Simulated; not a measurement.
Reactions of `Cl[SiH2][SeH]`.

Program: an electronic-structure code. Geometries: PBE0-D4/def2-TZVP. ΔE: electronic, gas phase. CCSD(T)/CBS is the MP2 limit (def2-TZVPP, def2-QZVPP) plus CCSD(T) − MP2 in def2-TZVPP, frozen cores. This one scheme is used for every species, atoms too. Functionals use def2-TZVPP. Open shells (•) are unrestricted, without spin–orbit coupling. Spin–orbit coupling would lower the free atoms: a little for Cl. For Ge, Se outer-core shells are correlated without core-valence functions, so the limit isn't a true one: a few kJ/mol of doubt a bond, and 10 to 20 or more in all where bonds break to atoms. Scalar relativity is left out up to krypton. Each species was taken in one conformer, which may not be the lowest.

```
                                                             reaction  MP2/CBS(def2) (eV)  ωB97X-V (eV)  CCSD(T)/CBS(def2) (eV)
                        `Cl[SiH2][SeH]` + Cl• → `Cl[SiH][SeH]`• + HCl               -0.70         -0.56                   -0.59
                           `Cl[SiH2][SeH]` + H–F → `F[SiH2]Cl` + H₂Se               -0.74         -0.88                   -0.80
                             `Cl[SiH2][SeH]` + H₂ → H₂Se + `[SiH3]Cl`                0.55          0.36                    0.43
`Cl[SiH2][SeH]` + `[NH2][GeH2][Cl]` → `Cl[SiH2][NH][GeH2][Cl]` + H₂Se               -0.08         -0.12                   -0.11
                         `Cl[SiH2][SeH]` + NH₃ → `N[SiH2][SeH]` + HCl                0.43          0.39                    0.39
                    `Cl[SiH2][SeH]` + H₂Se → `[SeH][SiH2][SeH]` + HCl                0.25          0.30                    0.25
             `Cl[SiH2][SeH]` + `C[SiH2]C` → `C[SiH2]C[SiH2]Cl` + H₂Se                0.52          0.46                    0.48
  `Cl[SiH2][SeH]` + `BN(C)[SiH2]F` → `CN([SiH2]F)[SiH2]Cl` + `B[SeH]`                0.37          0.38                    0.36
  `Cl[SiH2][SeH]` + `CSC#[C][AlH2]` → `CSC#C[SeH]` + `[AlH2][SiH2]Cl`                1.88          1.69                    1.79
                         `Cl[SiH2][SeH]` + PH₃ → `P[SiH2][SeH]` + HCl                0.74          0.73                    0.71
```

Largest T1 diagnostic: 0.013, for `CSC#[C][AlH2]`.

Wall-clock times of runs on species here (2 to 14 atoms): PBE0-D4/def2-TZVPP single point (23 runs), 0.05 to 7 s each on 2 to 4 threads, plus one NVIDIA H100 GPU for 3 of the runs; CCSD(T)/def2-QZVPP single point (9 runs), 0.15 s to 3.2 min each on 2 threads, plus one NVIDIA H100 GPU for one of the runs; CCSD(T)/def2-TZVPP single point (23 runs), 0.1 s to 2.9 min each on 2 to 4 threads, plus one NVIDIA H100 GPU for 3 of the runs; PBE0-D4/def2-TZVP vibrational analysis (18 runs), 0.15 s to 2.6 min each on 2 to 4 threads. They ran on various AMD EPYC and Arm Neoverse processors (where recorded). Some hosts and some GPUs were shared, so the times are rough. The program was a development build.
